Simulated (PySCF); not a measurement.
C₂H₁₀Al₂O₂, neutral, multiplicity 1. Atoms are numbered in the order given.

```xyz
16

Al     0.0000     0.0000     1.4340
Al     0.0000     0.0000    -1.4340
O     -1.2006    -0.2250     0.0000
C     -2.6049     0.0290     0.0000
H     -2.8887     0.6156     0.8988
H     -3.1702    -0.9262     0.0000
H     -2.8887     0.6156    -0.8988
H     -0.4055     1.3415     2.2089
H      0.4055    -1.3415     2.2089
O      1.2006     0.2250     0.0000
C      2.6049    -0.0290     0.0000
H      2.8887    -0.6156    -0.8988
H      2.8887    -0.6156     0.8988
H      3.1702     0.9262     0.0000
H     -0.4055     1.3415    -2.2089
H      0.4055    -1.3415    -2.2089
```

The structure is a stationary point at PBE-D3(BJ)/def2-SVP. The isomer is the one that the SMILES or the coordinates give; other isomers of the formula were not compared.

Computed with TDA-PBE/def2-SVPD run with PySCF.

Vertical excitations. Gas-phase values at a fixed geometry. State labels are in the subgroup C2h.

### Question
Estimate the UV-visible absorptions. (The exact figures need the calculation; the answer reports its results.)

### Answer

```tsv
state	symmetry	energy (eV)	λ (nm)	f	main pairs
S1	Ag	5.20	239	0.000	HOMO→LUMO 100 %
S2	Au	5.58	222	0.004	HOMO−1→LUMO 99 %
S3	Bu	6.19	200	0.071	HOMO→LUMO+1 92 %
S4	Au	6.26	198	0.006	HOMO→LUMO+2 99 %
S5	Bu	6.27	198	0.001	HOMO→LUMO+3 89 %
S6	Bu	6.29	197	0.001	HOMO−2→LUMO 96 %
T1	Ag	4.99	248	0	HOMO→LUMO 99 %
T2	Au	5.33	233	0	HOMO−1→LUMO 96 %
```
Triplets are in the Tamm–Dancoff approximation.
